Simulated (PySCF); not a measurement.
Here is a job for PySCF.
```python
from pyscf import gto, scf, dft
from pyscf.prop import polarizability

mol = gto.Mole()
mol.atom = '''
    B    -0.38951641    0.18300754    0.31977107
    H    -1.31194046    0.14607353    1.06109109
    C     1.03211998    0.53949961    1.00766988
    H     1.24757360   -0.07460530    1.88470320
    H     1.03614389    1.57095222    1.35059752
    H     1.87720620    0.43946483    0.32360502
    C    -0.65392244    0.91208447   -1.09423737
    H    -0.86884677    1.96744184   -0.94667683
    H    -1.50862483    0.49039239   -1.62091905
    H     0.20409887    0.86144324   -1.76733701
    O    -0.20781677   -1.47608313   -0.12908169
    H     0.33090313   -1.82377526    0.59021872
    H     0.33441745   -1.39326456   -0.92207953
'''
mol.basis = '6-31g'
mol.verbose = 4
mol.build()

mf = dft.RKS(mol)
mf.xc = 'camb3lyp'
mf.kernel()
alpha = mf.Polarizability().polarizability()[2, 2]
print('alpha_zz =', alpha)
```

**Question.** What Mulliken (on the basis functions themselves) charges in atom order does PySCF with CAMB3LYP/6-31G, polarisability give?

**Answer.** B1 0.40, H2 -0.10, C3 -0.58, H4 0.09, H5 0.14, H6 0.09, C7 -0.57, H8 0.13, H9 0.12, H10 0.08, O11 -0.63, H12 0.42, H13 0.41

**Question.** What number of basis functions does CAMB3LYP/6-31G, polarisability give?

**Answer.** 54

**Question.** Predict the nuclear repulsion energy from CAMB3LYP/6-31G, polarisability.

**Answer.** 126.6753 Eh

**Question.** What is the computed HOMO energy (CAMB3LYP/6-31G, polarisability)?

**Answer.** -8.97 eV

**Question.** Give the total energy at the level CAMB3LYP/6-31G, polarisability.

**Answer.** -181.546864 Ha
